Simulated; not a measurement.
Reactions of `F[CH]([SiH3])[Al]([F])[Cl]`.

Isolated molecules relaxed with PBE0-D4/def2-TZVP; ΔE leaves out vibrations. CCSD(T)/CBS adds triple-zeta CCSD(T) − MP2 to the extrapolated MP2 energy (def2 sets, frozen cores). This one scheme is used for every species, atoms too. No spin–orbit coupling; open shells (•) take unrestricted orbitals. Spin–orbit coupling would lower the free atoms: a little for Al, C, Cl, F, Si. Bonds to Ge, Se are less sure, by a few kJ/mol each and by 10 to 20 or more in all where they break to atoms, as the def2 sets lack core-valence functions. Scalar relativity is left out up to krypton. Each species was taken in one conformer, which may not be the lowest.

| reaction | CCSD(T)/CBS(def2) (kcal/mol) |
| --- | --- |
| `F[CH]([SiH3])[Al]([F])[Cl]` + `C1=C[SiH2]1` → `[F][AlH][CH](F)[SiH3]` + `Cl[SiH]1C=C1` | ? |
| `F[CH]([SiH3])[Al]([F])[Cl]` + CH₃OH → `C[O][Al]([F])[Cl]` + `FC[SiH3]` | ? |
| `F[CH]([SiH3])[Al]([F])[Cl]` + H₂ → `[F][AlH][CH](F)[SiH3]` + HCl | 34.4 |
| `F[CH]([SiH3])[Al]([F])[Cl]` → Al• + C• + Cl• + 2 F• + 4 H• + Si• | ? |
| `F[CH]([SiH3])[Al]([F])[Cl]` + H₂O → `[OH][Al]([F])[Cl]` + `FC[SiH3]` | -33.6 |
| `F[CH]([SiH3])[Al]([F])[Cl]` + `C[SiH2][GeH3]` → `C[SiH2][Al]([F])[Cl]` + `F[CH]([SiH3])[GeH3]` | 4.5 |
| `F[CH]([SiH3])[Al]([F])[Cl]` + `[SiH3][SiH2]S` → `[F][Al]([SiH3])[Cl]` + `FC([SiH3])[SiH2]S` | -3.4 |
| `F[CH]([SiH3])[Al]([F])[Cl]` + HCl → `[F][Al]([Cl])[Cl]` + `FC[SiH3]` | -39.0 |
| `F[CH]([SiH3])[Al]([F])[Cl]` + `C[SeH]` → `C[Se][Al]([F])[Cl]` + `FC[SiH3]` | -30.2 |
| `F[CH]([SiH3])[Al]([F])[Cl]` + NH₃ → `[NH2][Al]([F])[Cl]` + `FC[SiH3]` | -24.6 |

(1) Fill in the missing values. (Estimate.)

Largest T1 diagnostic: 0.018, for Al•.

## Answers

(1) The program gave: `F[CH]([SiH3])[Al]([F])[Cl]` + `C1=C[SiH2]1` → `[F][AlH][CH](F)[SiH3]` + `Cl[SiH]1C=C1`: +14.6 kcal/mol; `F[CH]([SiH3])[Al]([F])[Cl]` + CH₃OH → `C[O][Al]([F])[Cl]` + `FC[SiH3]`: -33.5 kcal/mol; `F[CH]([SiH3])[Al]([F])[Cl]` → Al• + C• + Cl• + 2 F• + 4 H• + Si•: +832.3 kcal/mol.

Wall times of runs on species here (2 to 12 atoms): PBE0-D4/def2-TZVP relaxation (22 runs), 0.15 s to 2 min each; PBE0-D4/def2-TZVP vibrational analysis (18 runs), 0.15 s to 2.8 min each. They ran on 2 to 4 threads of various AMD EPYC, Arm Neoverse and Intel Xeon processors (where recorded). Some hosts were shared, so the times are rough. The program was a development build.
